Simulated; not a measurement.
The technetium ion Tc32+, configuration [Ne] 3s1.

Method: scalar-relativistic Kohn-Sham, PBE, spin-polarised, spherical densities, finite nucleus; open shells are filled with parallel spins first (spin-orbit coupling, left out, can overturn this in heavy ions); Fermi nuclear charge, rms radius 4.4112 fm; computed with a radial shooting solver on a logarithmic mesh with Libxc functionals.

Energy parts (hartree):
part                       energy
total                 -3479.22390
kinetic                3614.18654
electron-nucleus      -7479.93336
Hartree                 460.46879
exchange-correlation    -73.94587

Orbitals (lengths in bohr, moments of r in powers of bohr):
| orbital | occ. | eigenvalue (hartree) | <1/r> |
|---|---|---|---|
| 1s up | 1 | -832.6634 | 44.73 |
| 1s down | 1 | -832.5928 | 44.73 |
| 2s up | 1 | -171.3772 | 10.28 |
| 2s down | 1 | -171.2805 | 10.28 |
| 2p up | 3 | -160.6267 | 9.958 |
| 2p down | 3 | -160.5423 | 9.961 |
| 3s up | 1 | -68.99241 | 4.186 |
| 3s down | 0 | -68.50449 | 4.200 |
| 3p up | 0 | -65.62588 | 4.062 |
| 3p down | 0 | -65.16287 | 4.077 |
| 3d up | 0 | -61.53952 | 3.885 |
| 3d down | 0 | -61.17595 | 3.902 |
| 4s up | 0 | -36.94812 | 2.270 |
| 4f up | 0 | -33.24486 | 2.082 |

The highest occupied level is 3s up at -1877.4 eV. The spin density at the nucleus is 1300 e/bohr^3 (1s 6, 2s -2, 3s 1296). Spin moment in Bohr magnetons: 1. The electron density at the nucleus is 1.019e+05 e/bohr^3 (large components only).

Cost: the calculation behind this took 0.08 s of wall time on one thread (processor not recorded).
